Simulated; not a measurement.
Reactions of C3H8GeO, SMILES `C[CH2][Ge][O]C`.

Calculated with an electronic-structure code (gas phase, PBE0-D4/def2-TZVP geometries, no zero-point term in ΔE). CCSD(T)/CBS is the MP2 limit (def2-TZVPP, def2-QZVPP) plus CCSD(T) − MP2 in def2-TZVPP, frozen cores. This one scheme is used for every species. Functionals use def2-TZVPP. For Ge outer-core shells are correlated without core-valence functions, which leaves a few kJ/mol of doubt a bond. Scalar relativity is left out up to krypton. Each species was taken in one conformer, which may not be the lowest.

| reaction | CCSD(T)/CBS(def2) (kJ/mol) |
| --- | --- |
| `C[CH2][Ge][O]C` + `NB(N)O` → `CNB(N)O` + `C[CH2][Ge][OH]` | ? |
| `C[CH2][Ge][O]C` + `C[O][Al]([F])[Cl]` → `C[CH2][Ge][Cl]` + `C[O][Al]([F])[O]C` | 0 |
| `C[CH2][Ge][O]C` + `CS[Si]O` → `C[O][Ge][S]C` + `CC[Si]O` | 6 |
| `C[CH2][Ge][O]C` + `COCS` → `C[O][Ge][O]C` + `CCCS` | ? |
| `C[CH2][Ge][O]C` + `OB(O)O` → `CCOB(O)O` + `C[O][GeH]` | 77 |
| `C[CH2][Ge][O]C` + `N[Si](N)(O)F` → `C[O][Ge][OH]` + `CC[Si](N)(N)F` | 6 |

(1) Fill in the missing values. (Estimate.)

Largest T1 diagnostic: 0.016, for `C[O][GeH]`.

Answers

(1) The program gave: `C[CH2][Ge][O]C` + `NB(N)O` → `CNB(N)O` + `C[CH2][Ge][OH]`: -14.4 kJ/mol; `C[CH2][Ge][O]C` + `COCS` → `C[O][Ge][O]C` + `CCCS`: -144.3 kJ/mol.

Wall-clock times of runs on species here: PBE0-D4/def2-TZVP vibrational analysis (11 runs), 66 s to 2.8 min each. They ran on 2 to 4 threads of various AMD EPYC, Arm Neoverse and Intel Xeon processors (where recorded), plus one NVIDIA H100 GPU for one of the runs. Some shared hosts and GPUs; development build.
